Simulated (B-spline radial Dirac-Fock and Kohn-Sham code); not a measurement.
Level of theory: Dirac-Fock ΔSCF + Breit + QED; a radial B-spline solver. Correlation energy is missing from these numbers.

Q: Identify the element and charge state from the binding energies below (tabulated ground configuration; the least bound level is included).

| level | binding energy (eV) |
| --- | --- |
| K | 29670.8 |
| L1 | 4937.3 |
| L3 | 4396.1 |
| M1 | 1330.6 |
| M4 | 938.1 |
| N1 | 521.5 |
| N2,3 | 469.4 |

A: Sn¹⁷⁺: Z = 50 with 33 electrons, [Ar] 3d10 4s2 4p3. The hydrogen-like estimate √(E/Ry) = 46.7 for the K level lies 3.3 below Z (screening lowers it, relativity raises it); the outermost level, at 469.4 eV, fixes the charge.

Q: Identify the element and charge state from the binding energies below (tabulated ground configuration; the least bound level is included).

```csv
level,binding energy (eV)
K,103989.3
L2,20751.3
M1,7369.5
M2,7048.0
M4,5860.4
N1,3492.3
"N2,3",3193.7
```

A: Fr⁵²⁺: Z = 87 with 35 electrons, [Ar] 3d10 4s2 4p5. The hydrogen-like estimate √(E/Ry) = 87.4 for the K level lies 0.4 above Z (screening lowers it, relativity raises it); the outermost level, at 3193.7 eV, fixes the charge.

Values without a named source are computed, but for edge energies of neutral atoms, which are taken from tables.
